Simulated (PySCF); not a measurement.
These 3 structures share the formula C9H12N2. Computed with PBE0-D3(BJ)/def2-SVP geometry optimisation, gas phase in PySCF. One conformer each; no zero-point energy, no entropy. No frequencies were run at this level. Point groups hold within 0.08 Å.

Question: Order them by energy at this level, lowest first, and give relative energies in kcal/mol.
A. `[CH3:1]/[N:2]=[CH:3]\[CH:4]=[C:5]1\[CH2:6][CH2:7][C@@H:8]([C:9]#[N:10])[CH2:11]1` with N2–C3–C4–C5 -179°, C4–C5–C6–C7 -163°, C5–C6–C7–C8 -35°, C6–C7–C8–C9 -80°, C7–C8–C11–C5 -30°
B. `[CH2:1]=[N:2][c:3]1[cH:4][cH:5][c:6]([N:7]([CH3:8])[CH3:9])[cH:10][cH:11]1` with C1–N2–C3–C4 151°
C. `[CH3:1][N:2]([CH3:3])[C@H:4]1[CH:5]=[CH:6][C@H:7]([C:8]#[N:9])[CH:10]=[CH:11]1` with C1–N2–C4–C5 158°

Answer: B (0.0), A (15.9), C (27.0).

As drawn, the lowest has an aromatic ring and a C=N bond, which the highest lacks; the highest has a C≡N group and a C=C bond outside aromatic rings, which the lowest lacks.

| SMILES | E (Eh) | E rel (kcal/mol) | dipole (D) | point group | A, B, C (MHz) |
| --- | --- | --- | --- | --- | --- |
| C=Nc1ccc(N(C)C)cc1 | -458.79910 | 0.0 | 3.38 | C1 | 3240, 592.7, 507.6 |
| C/N=C\C=C1\CC[C@@H](C#N)C1 | -458.77382 | 15.9 | 4.08 | C1 | 2528, 499.4, 469.9 |
| CN(C)[C@H]1C=C[C@H](C#N)C=C1 | -458.75606 | 27.0 | 4.21 | C1 | 2945, 608.9, 579.3 |

Timing: 3 timed runs behind this (PBE0-D3(BJ)/def2-SVP geometry optimisation; inputs of 23 atoms) took 2.8 to 13 min of wall time each, on one thread (processor not recorded).
